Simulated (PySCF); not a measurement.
Species: C₅H₇BCl₂.
Geometry (GFN2-xTB, Å), atoms numbered from 1 in this order:
```xyz
15
C5H7BCl2 angstrom
C      1.8837   -1.4999    0.3627
C      1.1944   -0.3805    0.0791
C     -0.2583   -0.4787   -0.0638
C     -1.1231    0.5293    0.0117
C     -2.5984    0.3694   -0.1098
B      1.9766    0.9561   -0.1637
Cl     1.4171    2.1677   -1.2497
Cl     3.5070    1.2119    0.5849
H      1.3920   -2.4525    0.4774
H      2.9529   -1.4939    0.4853
H     -0.6382   -1.4844   -0.1977
H     -0.7779    1.5397    0.1791
H     -3.0890    0.7099    0.8018
H     -2.9731    0.9816   -0.9294
H     -2.8701   -0.6677   -0.2898
```

The closed-shell SCF was solved with PySCF and density fitting under several settings on one GFN2-xTB geometry (grid level 2 and gas phase unless stated).

```json
{"settings": "PBE0/ANO-RCC-VDZP, IEF-PCM chloroform", "basis functions": "155", "SCF cycles": "14", "E (Eh)": "-1138.8067", "HOMO (eV)": "-6.63", "LUMO (eV)": "-1.79", "dipole (D)": "2.08"}
{"settings": "BP86/6-311G**", "basis functions": "202", "SCF cycles": "16", "E (Eh)": "-1140.1954", "HOMO (eV)": "-5.92", "LUMO (eV)": "-2.86", "dipole (D)": "1.91"}
```

Problem. Estimate the rows for these settings: (1) PBE0/pcSseg-1, damping 0.2 at the start, DIIS from the seventh cycle; (2) wB97X-D/pcSseg-1, IEF-PCM dichloromethane, energy threshold 1e-11 Eh; (3) HF/pcSseg-1, damping 0.3 at the start, DIIS from the seventh cycle.

Solution. 
| settings | basis functions | SCF cycles | E (Eh) | HOMO (eV) | LUMO (eV) | dipole (D) |
| --- | --- | --- | --- | --- | --- | --- |
| PBE0/pcSseg-1, damping 0.2 at the start, DIIS from the seventh cycle | 185 | 14 | -1139.4032 | -6.85 | -1.91 | 1.82 |
| wB97X-D/pcSseg-1, IEF-PCM dichloromethane, energy threshold 1e-11 Eh | 185 | 13 | -1139.9020 | -8.53 | -0.11 | 2.26 |
| HF/pcSseg-1, damping 0.3 at the start, DIIS from the seventh cycle | 185 | 12 | -1137.0571 | -8.87 | 1.80 | 2.04 |

Problem. Over all rows, what range does the HOMO–LUMO gap span?

Solution. From 3.06 eV (BP86/6-311G**) to 10.67 eV (HF/pcSseg-1, damping 0.3 at the start, DIIS from the seventh cycle). The functional of the narrowest has no exact exchange, that of the widest 100 % exact exchange.

Problem. And the dipole moment?

Solution. From 1.82 D (PBE0/pcSseg-1, damping 0.2 at the start, DIIS from the seventh cycle) to 2.26 D (wB97X-D/pcSseg-1, IEF-PCM dichloromethane, energy threshold 1e-11 Eh); the largest is 1.24 times the smallest, and the median is 2.04 D.

Whole jobs, the steps after the SCF included, on one thread, Arm Neoverse V1 (aarch64), on a shared host:

| settings | work after the SCF | wall time | peak memory |
| --- | --- | --- | --- |
| PBE0/ANO-RCC-VDZP, IEF-PCM chloroform | shieldings, charges and field gradients | 48 s | 0.94 GiB |
| BP86/6-311G** | shieldings | 43 s | 0.75 GiB |
| PBE0/pcSseg-1, damping 0.2 at the start, DIIS from the seventh cycle | shieldings, charges and field gradients | 35 s | 0.82 GiB |
| wB97X-D/pcSseg-1, IEF-PCM dichloromethane, energy threshold 1e-11 Eh | shieldings | 39 s | 1.1 GiB |
| HF/pcSseg-1, damping 0.3 at the start, DIIS from the seventh cycle | shieldings, charges and field gradients | 15 s | 0.87 GiB |

wB97X-D ran without the empirical dispersion term, which would shift the total energy alone. Cycle counts include a coarse-grid stage where the run had one. All basis functions are spherical, in the Pople sets too. ANO-RCC sets were contracted for a scalar-relativistic Hamiltonian, but ran non-relativistically here. One conformer (not necessarily the lowest) at the GFN2-xTB geometry, without vibrations or thermal averaging.
